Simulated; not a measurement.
Reaction (formal exchange of groups at a B–C bond): `B/C=C/C` + `C=COCCC` → `BOCCC` + `C=C/C=C/C`

Isolated molecules relaxed with PBE0-D4/def2-TZVP; ΔE leaves out vibrations. CCSD(T)/CBS adds triple-zeta CCSD(T) − MP2 to the extrapolated MP2 energy (def2 sets, frozen cores). Double bonds are as drawn, so ΔE can hold a change between cis and trans. Each species was taken in one conformer, which may not be the lowest.

```tsv
species	CCSD/def2-TZVPP energy (Eh)
`B/C=C/C`	-143.02964
`C=COCCC`	-271.23891
`BOCCC`	-219.42471
`C=C/C=C/C`	-194.90313
```

(1) Work out ΔE.

Largest T1 diagnostic among the species: 0.012.

Answers

(1) ΔE = (-219.42471) + (-194.90313) − (-143.02964) − (-271.23891) = -0.05929 Eh = -155.7 kJ/mol. CCSD(T)/CBS gives -156.3 kJ/mol.

In def2-TZVPP, CCSD(T) changes the Hartree–Fock value by −4.8 kJ/mol (the triples alone add −0.3 kJ/mol) and MP2 changes it by −7.4 kJ/mol.

Wall-clock times of runs on species here: PBE0-D4/def2-TZVP vibrational analysis (2 runs), 1.9 to 2.5 min each. They ran on 2 to 4 threads of Arm Neoverse V2 (where recorded). Some shared hosts; development build.
